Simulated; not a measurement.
Geometry optimisation, RKS B3LYP/STO-3G.

Input file:

```yaml
crystal:
  periodic: [false, false, false]
  atoms:
    - { symbol: C, position_ang: [0.652, -1.4285, 1.2933] }
    - { symbol: B, position_ang: [1.2224, -0.2441, 0.369] }
    - { symbol: C, position_ang: [0.5394, 0.1206, -1.0557] }
    - { symbol: O, position_ang: [0.5258, 1.528, -1.1847] }
    - { symbol: C, position_ang: [-0.7503, 0.7862, -1.1225] }
    - { symbol: "N", position_ang: [-1.4213, 1.0618, 0.1632] }
    - { symbol: H, position_ang: [-0.3748, -1.0773, 1.6412] }
    - { symbol: H, position_ang: [1.2999, -1.5413, 2.151] }
    - { symbol: H, position_ang: [0.5229, -2.3045, 0.7369] }
    - { symbol: H, position_ang: [2.2786, 0.2208, 0.6777] }
    - { symbol: H, position_ang: [0.42405, 0.56876, 0.10293] }
    - { symbol: H, position_ang: [-1.3143, 0.8524, -2.0332] }
    - { symbol: H, position_ang: [-1.9564, 1.9938, 0.0648] }
    - { symbol: H, position_ang: [-2.1933, 0.3334, 0.2826] }
basis:
  gaussian: { orbitals: STO-3G }
hamiltonian:
  xc: b3lyp
relax:
  f_tol: 0.02
  max_steps: 50
```

Launched with:

```bash
$ dft run input.yaml --threads 1 --pin off --max-ram 2048MiB --backend cpu --events-out ev --progress --plain --runs-dir out
```

**Question.** Where does it end, and by what steps?

**Answer.** The forces met the threshold. Limits of this set-up: minimal basis. After 34 steps the energy has fallen by 5.067 eV; H14 moved furthest, 1.85 Å. Parted: B2–H11.

```csv
step,energy less start (eV),largest force component (eV/Å),accepted
0,0.0000,4.415,yes
2,-2.7321,2.092,yes
4,-3.4114,0.803,yes
6,-3.7064,0.686,yes
8,-4.1685,2.190,yes
10,-4.5556,0.892,yes
12,-4.6575,0.576,yes
14,-4.7364,0.293,yes
16,-4.7910,0.708,yes
18,-4.8763,0.893,yes
20,-4.9135,0.133,yes
22,-4.9208,1.006,no
24,-4.9572,0.319,yes
26,-5.0235,0.295,yes
28,-5.0453,0.539,no
30,-5.0612,0.262,yes
32,-5.0669,0.054,yes
34,-5.0672,0.015,yes
```

```xyz
14
Properties=species:S:1:pos:R:3
C 1.023 -1.774 1.280
B 1.039 -0.622 0.206
C 0.155 0.639 0.335
O 0.519 1.897 -0.424
C -0.619 1.156 -0.924
N -1.945 1.819 -0.856
H 0.253 -1.660 2.056
H 2.005 -1.801 1.785
H 0.903 -2.762 0.807
H 1.726 -0.725 -0.743
H -0.370 0.859 1.285
H -0.490 0.615 -1.886
H -2.672 1.058 -0.967
H -2.071 2.171 0.133
```

Whether the end is a true minimum wasn't checked by a vibrational analysis.

The run took 61 s on 1 thread of Intel(R) Xeon(R) 6975P-C (Granite Rapids) (shared host), peak memory 0.17 GiB.
